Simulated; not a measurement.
Reactions of C4H4ClF, SMILES `C#CC(C)(F)Cl`.

Computed with an electronic-structure code on PBE0-D4/def2-TZVP structures; ΔE is electronic, products minus reactants. CCSD(T)/CBS is the MP2 limit (def2-TZVPP, def2-QZVPP) plus CCSD(T) − MP2 in def2-TZVPP, frozen cores. This one scheme is used for every species, atoms too. Open shells (•) are unrestricted, without spin–orbit coupling. Spin–orbit coupling would lower the free atoms: a little for C, Cl, F. One conformer a species, not always the lowest.

Question: Order these by ΔE at CCSD(T)/CBS, lowest first. (Best estimate.)
A. `C#CC(C)(F)Cl` → 4 C• + Cl• + F• + 4 H•
B. `C#CC(C)(F)Cl` → `FC#CCCCl`
C. `C#CC(C)(F)Cl` → `FC1=CCC1Cl`
D. `C#CC(C)(F)Cl` + CH₃OH → `COC(C)(F)Cl` + `C#C`
E. `C#CC(C)(F)Cl` + HCl → `CC(F)(Cl)Cl` + `C#C`
F. `C#CC(C)(F)Cl` + H₂ → `C#CC(C)F` + HCl
G. `C#CC(C)(F)Cl` + `[CH3][AlH][OH]` → `C#C[O][AlH][CH3]` + `CC(F)Cl`

Answer: F (-80.0 kJ/mol), C (-32.0 kJ/mol), D (-1.7 kJ/mol), E (+29.5 kJ/mol), G (+45.9 kJ/mol), B (+64.4 kJ/mol), A (+4110.9 kJ/mol).

Largest T1 diagnostic: 0.013, for `C#C`.

Wall times of runs on species here: PBE0-D4/def2-TZVP vibrational analysis (11 runs), 0.15 s to 8.4 min each. They ran on 2 to 4 threads of various Arm Neoverse and Intel Xeon processors (where recorded). Some shared hosts; development build.
